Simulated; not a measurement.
Species: Np14+. Configuration: [Xe] 4f14 5d10 6s1 (the NIST ground configuration).

All-electron calculation, Dirac Kohn-Sham, exchange-only PBE, spin-unpolarised, spherical densities, finite nucleus; Fermi nuclear charge, rms radius 5.7436 fm. Program: a radial shooting solver on a logarithmic mesh with Libxc functionals.

Energy parts (hartree):
total: -28803.5707
kinetic: 35443.1685
electron-nucleus: -73798.6934
Hartree: 10026.2992
exchange: -474.3450

Orbitals (lengths in bohr, moments of r in powers of bohr; r(max) is where P^2 peaks; r(90%) holds 90 % of the orbital's charge):
orbital  occ.  eigenvalue (hartree)  r(90%)    r(max)  small-component weight
1s1/2       2             -4372.175  0.0249  0.007972                1.30e-01
2s1/2       2             -827.0265  0.0881   0.04778                3.08e-02
2p1/2       2             -798.9601  0.0762   0.03397                3.10e-02
2p3/2       4             -650.5337  0.0899   0.04303                2.61e-02
3s1/2       2             -215.9775   0.214    0.1349                1.06e-02
3p1/2       2             -203.0115   0.206    0.1247                1.06e-02
3p3/2       4             -168.7120   0.231    0.1427                9.13e-03
3d3/2       4             -147.9281   0.207    0.1096                9.02e-03
3d5/2       6             -141.0078   0.214    0.1144                8.66e-03
4s1/2       2             -61.72709   0.450    0.2999                3.87e-03
4p1/2       2             -55.82694   0.453    0.2956                3.77e-03
4p3/2       4             -46.81666   0.504    0.3303                3.22e-03
4d3/2       4             -37.35590   0.511    0.3178                3.01e-03
4d5/2       6             -35.70125   0.526    0.3278                2.87e-03
4f5/2       6             -23.26961   0.532    0.2778                2.53e-03
4f7/2       8             -22.83280   0.539    0.2821                2.48e-03
5s1/2       2             -20.20993   0.912    0.6195                1.28e-03
5p1/2       2             -17.86893   0.951    0.6358                1.19e-03
5p3/2       4             -15.63176    1.05    0.7052                1.01e-03
5d3/2       4             -12.11783    1.16    0.7537                8.43e-04
5d5/2       6             -11.76260    1.20    0.7750                8.06e-04
6s1/2       1              -9.03754    1.73     1.221                4.52e-04

The highest occupied level is 6s1/2 at -245.92 eV. For comparison, the ionisation energy in NIST's Atomic Spectra Database is 252 eV (theoretical). In exact Kohn-Sham theory the highest level is minus the ionisation energy; the functional's error, spin-orbit coupling or QED terms that a run lacks, the filling of open shells and the uncertainty of a tabulated value can all part the two. Summed over all electrons, <r^2> = 18.63 bohr^2, which gives a Langevin (diamagnetic) susceptibility term of -14.8 x 10^-6 cm^3/mol. The electron density at the nucleus is 6.754e+06 e/bohr^3.

Beside tabulated values, note that spin-unpolarised runs miss the spin-polarisation part of the exchange energy of open shells.

The calculation behind this took 0.15 s of wall time on one thread (processor not recorded).
